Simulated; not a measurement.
The numbers below are computed, except where a source is named.
Species: Cn. Configuration: [Rn] 5f14 6d10 7s2 (a chosen configuration; the ground configuration is not known).

Code: a radial shooting solver on a logarithmic mesh with Libxc functionals. Model: scalar-relativistic Kohn-Sham, PBE, spin-unpolarised, spherical densities, point nucleus.

Energy parts (eV):
part                       energy
total                 -1280843.92
kinetic                1729962.97
electron-nucleus      -3447402.96
Hartree                 455236.83
exchange-correlation    -18640.76

Orbitals (lengths in bohr, moments of r in powers of bohr; r(max) is where P^2 peaks):
[
 {"orbital": "1s", "occ.": "2", "eigenvalue (eV)": "-193798.9", "r(max)": "0.005187"},
 {"orbital": "2s", "occ.": "2", "eigenvalue (eV)": "-39466.92", "r(max)": "0.03401"},
 {"orbital": "2p", "occ.": "6", "eigenvalue (eV)": "-29378.76", "r(max)": "0.03185"},
 {"orbital": "3s", "occ.": "2", "eigenvalue (eV)": "-10562.39", "r(max)": "0.09875"},
 {"orbital": "3p", "occ.": "6", "eigenvalue (eV)": "-7878.048", "r(max)": "0.1080"},
 {"orbital": "3d", "occ.": "10", "eigenvalue (eV)": "-6302.182", "r(max)": "0.08952"},
 {"orbital": "4s", "occ.": "2", "eigenvalue (eV)": "-3010.380", "r(max)": "0.2192"},
 {"orbital": "4p", "occ.": "6", "eigenvalue (eV)": "-2144.775", "r(max)": "0.2468"},
 {"orbital": "4d", "occ.": "10", "eigenvalue (eV)": "-1545.250", "r(max)": "0.2496"},
 {"orbital": "4f", "occ.": "14", "eigenvalue (eV)": "-988.5792", "r(max)": "0.2103"},
 {"orbital": "5s", "occ.": "2", "eigenvalue (eV)": "-776.4098", "r(max)": "0.4372"},
 {"orbital": "5p", "occ.": "6", "eigenvalue (eV)": "-489.5507", "r(max)": "0.5035"},
 {"orbital": "5d", "occ.": "10", "eigenvalue (eV)": "-271.5873", "r(max)": "0.5538"},
 {"orbital": "5f", "occ.": "14", "eigenvalue (eV)": "-72.3607", "r(max)": "0.6127"},
 {"orbital": "6s", "occ.": "2", "eigenvalue (eV)": "-137.4061", "r(max)": "0.8672"},
 {"orbital": "6p", "occ.": "6", "eigenvalue (eV)": "-61.0169", "r(max)": "1.061"},
 {"orbital": "6d", "occ.": "10", "eigenvalue (eV)": "-8.0160", "r(max)": "1.392"},
 {"orbital": "7s", "occ.": "2", "eigenvalue (eV)": "-9.4426", "r(max)": "2.055"}
]

The highest occupied level is 6d at -8.016 eV. The density falls to 0.001 e/bohr^3 at r = 4.29 bohr. Summed over all electrons, <r^2> = 77.98 bohr^2, which gives a Langevin (diamagnetic) susceptibility term of -61.8 x 10^-6 cm^3/mol.

Run on one thread of a shared host, so times are rough (Intel(R) Xeon(R) Platinum 8488C): 0.24 s of CPU time, 0.27 s wall, 15 iterations on 2728 mesh points.
